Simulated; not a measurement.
Two structures of CH10N2Si, singlet, reached by relaxing down either side of one saddle point (PBE0-D4/def2-TZVP). Energies are electronic, without zero-point energy. Computed with an electronic-structure code (basis: def2-TZVPP and def2-QZVPP); correlated methods freeze the cores. Extrapolation: Hartree–Fock as exp(−7.88 √X), correlation as X^−2.97. First:

Si1  (-0.723, 0.379, 0.986)
H2  (0.674, 0.031, 1.348)
H3  (-0.870, 1.191, -0.247)
H4  (-1.571, -0.849, 0.914)
N5  (-1.226, 1.456, 2.256)
H6  (0.570, -1.996, -0.694)
N7  (0.285, -1.097, -1.063)
C8  (1.402, -0.400, -1.677)
H9  (-2.102, 1.945, 2.164)
H10  (-1.086, 1.179, 3.216)
H11  (-0.455, -1.267, -1.732)
H12  (2.166, -0.211, -0.919)
H13  (1.062, 0.572, -2.040)
H14  (1.873, -0.933, -2.513)
(Å)

Second:

```xyz
14
angstrom
Si -1.3596 0.3321 0.0140
H 1.6468 -1.9299 1.7097
H -1.9796 1.4820 -0.7100
H -2.4036 -0.7109 0.2316
N -0.6904 1.0654 1.4073
H 1.1963 -1.6506 1.1801
N -0.1299 -0.5144 -0.8229
C 1.0942 0.0794 -1.3139
H -1.0340 1.9512 1.7369
H -0.2569 0.5280 2.1396
H -0.3835 -1.3767 -1.2772
H 1.3350 0.9563 -0.7094
H 1.0285 0.4022 -2.3607
H 1.9366 -0.6141 -1.2252
```

(1) Which bonds change from the first to the second?

(2) Give the saddle point's structure and its height above each. (An estimate is asked for; the value comes from the calculation.)

T1 diagnostic: at most 0.011.

Answers

(1) SiNH₅ ([NH2][SiH3]) + CH₅N ([CH3][NH2]) → CH₈N₂Si ([CH3][NH][SiH2][NH2]) + H₂; bonds formed: Si1–N7, H2–H6; bonds broken: Si1–H2, H6–N7.

(2) By the calculation: 1.552 eV above the first and 1.942 eV above the second (CCSD(T) at an estimated basis limit (MP2 extrapolated from triple and quadruple zeta, plus CCSD(T) − MP2 in triple zeta)).
```
14
angstrom
Si -1.0389 -0.1060 0.4642
H 0.2389 -1.1775 1.3993
H -1.8606 0.7485 -0.4756
H -1.9730 -1.2123 0.7931
N -0.4854 1.1349 1.4917
H 0.4662 -1.3008 0.2955
N 0.1634 -0.8022 -0.7752
C 1.1960 0.0941 -1.2812
H -0.9009 2.0510 1.4619
H 0.0475 0.9462 2.3225
H -0.2601 -1.3653 -1.5052
H 1.7083 0.5444 -0.4283
H 0.7714 0.8998 -1.8852
H 1.9269 -0.4547 -1.8777
```

Labels in which every atom is bracketed show which atoms are joined, not bond orders.

For scale, one of the runs: CCSD(T)/def2-TZVPP, 275 basis functions, launched by `dft run in.yaml --threads 8 --pin off --events-out ev --progress --plain --max-ram 19148MiB`. Hardware: 8 CPU threads of an Arm Neoverse V1, shared host. Wall time 99 s; peak host memory 7.6 GiB.
